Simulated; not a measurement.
Species: Ba2+. Configuration: [Xe] (the NIST ground configuration). Method: Dirac Kohn-Sham, PBE, spin-unpolarised, spherical densities, point nucleus; speed of light set to 1370.36 atomic units (10 times the physical value, a model run); computed with a radial shooting solver on a logarithmic mesh with Libxc functionals.

Unscreened Slater integrals over Kohn-Sham orbitals (hartree). Large and small components are both included.

| integral | value |
|---|---|
| F0(5p3/2,5p3/2) | 0.47037 |
| F2(5p3/2,5p3/2) | 0.25476 |
| F0(5p3/2,5p1/2) | 0.47045 |
| G2(5p3/2,5p1/2) | 0.25481 |
| F0(5p3/2,5s1/2) | 0.49664 |
| G1(5p3/2,5s1/2) | 0.33936 |
| F0(5p3/2,4d5/2) | 0.58816 |
| F2(5p3/2,4d5/2) | 0.16414 |
| G1(5p3/2,4d5/2) | 0.046034 |
| G3(5p3/2,4d5/2) | 0.044773 |
| F0(5p1/2,5p1/2) | 0.47054 |
| F0(5p1/2,5s1/2) | 0.49675 |
| G1(5p1/2,5s1/2) | 0.33950 |
| F0(5p1/2,4d5/2) | 0.58836 |
| G3(5p1/2,4d5/2) | 0.044820 |
| F0(5s1/2,5s1/2) | 0.52911 |
| F0(5s1/2,4d5/2) | 0.65014 |
| G2(5s1/2,4d5/2) | 0.064835 |
| F0(4d5/2,4d5/2) | 1.1324 |
| F2(4d5/2,4d5/2) | 0.57726 |
| F4(4d5/2,4d5/2) | 0.38568 |

Cost: the calculation behind this needed 0.13 s on one thread (processor not recorded).
